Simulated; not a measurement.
He, 2 electrons, occupied as [He] (the NIST ground configuration).

Method: scalar-relativistic Kohn-Sham, PBE, spin-polarised, spherical densities, point nucleus; computed with a radial shooting solver on a logarithmic mesh with Libxc functionals.

Energy parts (eV):
total: -78.725
kinetic: 77.725
electron-nucleus: -183.134
Hartree: 55.154
exchange-correlation: -28.469

Orbitals (lengths in bohr, moments of r in powers of bohr; <r^-3> diverges for s and p1/2):
orbital	occ.	eigenvalue (eV)	<r^2>	<r^-3>
1s	2	-15.7638	1.255	-

The highest occupied level is 1s at -15.764 eV. Summed over all electrons, <r^2> = 2.509 bohr^2, which gives a Langevin (diamagnetic) susceptibility term of -1.99 x 10^-6 cm^3/mol. For comparison, the ionisation energy in NIST's Atomic Spectra Database is 24.587 eV (measured). In exact Kohn-Sham theory the highest level is minus the ionisation energy, but local and semilocal functionals leave it too shallow, through self-interaction and a potential that decays too fast; potentials with the right tail come closer.

The calculation behind this took 0.07 s on one thread (processor not recorded).
